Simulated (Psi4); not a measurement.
H4Si2, triplet, geometry from GFN2-xTB (the spin is typed, not shown lowest); MP2/6-31G* (Psi4 1.11).

Starting point, a job that works:

Input for Psi4:
```
memory 2 GB

molecule mol {
0 3
Si    0.019218    1.021777    0.667479
H    -0.430067    2.365032    0.260113
Si    0.007021   -0.894166   -0.519574
H     0.818949   -0.881450   -1.749103
H    -1.320976   -1.357508   -0.958741
H     0.564757   -1.912624    0.377064
}

set {
  basis 6-31g*
  reference uhf
}

energy('mp2')
print_variables()
```

It converges to -580.23345 Eh.

Edit:
```diff
   reference uhf
+  max_iter df
 }
```

Question: Predict the outcome of the edited job.

Answer: An option was typed that Psi4 doesn't have. The program stops before any SCF cycle: `Fatal Error: MAX_ITER is not a valid option.`.

Edit:
```diff
   basis 6-31g*
-  reference uhf
 }
```

Question: What does the program do after this edit?

Answer: The reference was left at its restricted default for an open shell. The program stops before any SCF cycle: `Fatal Error: RHF: RHF reference is only for singlets.`.

Edit:
```diff
 0 3
-Si    0.019218    1.021777    0.667479
-H    -0.430067    2.365032    0.260113
-Si    0.007021   -0.894166   -0.519574
-H     0.818949   -0.881450   -1.749103
-H    -1.320976   -1.357508   -0.958741
-H     0.564757   -1.912624    0.377064
+Si    0.01921758    1.02177692    0.66747900
+H    -0.43006669    2.36503207    0.26011259
+Si    0.00702078   -0.89416620   -0.51957417
+H     0.81894889   -0.88144975   -1.74910277
+Hh    -1.32097621   -1.35750819   -0.95874128
+H     0.56475699   -1.91262422    0.37706385
 }
```

Question: Predict the outcome of the edited job.

Answer: The element symbol of atom 5 was typed as Hh. The program stops before any SCF cycle: `qcelemental.exceptions.NotAnElementError: Hh`.

Edit:
```diff
+symmetry d2h
 }
```

Question: What happens when this is run?

Answer: A point group was forced that the molecule lacks. The program stops before any SCF cycle: `Fatal Error: User specified point group (D2h) is not a subgroup of the highest`.
